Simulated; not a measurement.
Results at the PBE0-D4/def2-TZVP geometry: HOMO–LUMO gap (B3LYP/def2-TZVPP) 6.21 eV; size of the dipole moment (PBE/def2-TZVPP) 1.77 D; HOMO–LUMO gap (PBE/def2-TZVPP) 4.66 eV.

(1) Which molecule gave them?
A. `OB(O)[SiH2]F`
B. `FC1(Cl)[SiH2]B1[SiH3]`
C. `B[C](C)([AlH2])[SiH3]`
D. `C[CH]1[GeH2][B]1F`

## Answers

(1) C. The others give `FC1(Cl)[SiH2]B1[SiH3]`: 5.47, 1.15, 3.76; `OB(O)[SiH2]F`: 7.19, 2.61, 5.33; `C[CH]1[GeH2][B]1F`: 5.14, 1.43, 3.73.

B3LYP here is the variant with VWN-RPA as its local correlation; programs differ in this.

Wall-clock times of runs on species here: PBE0-D4/def2-TZVP vibrational analysis (3 runs), 78 s to 3.2 min each. They ran on 2 to 4 threads of various AMD EPYC and Intel Xeon processors. Shared hosts; development build.
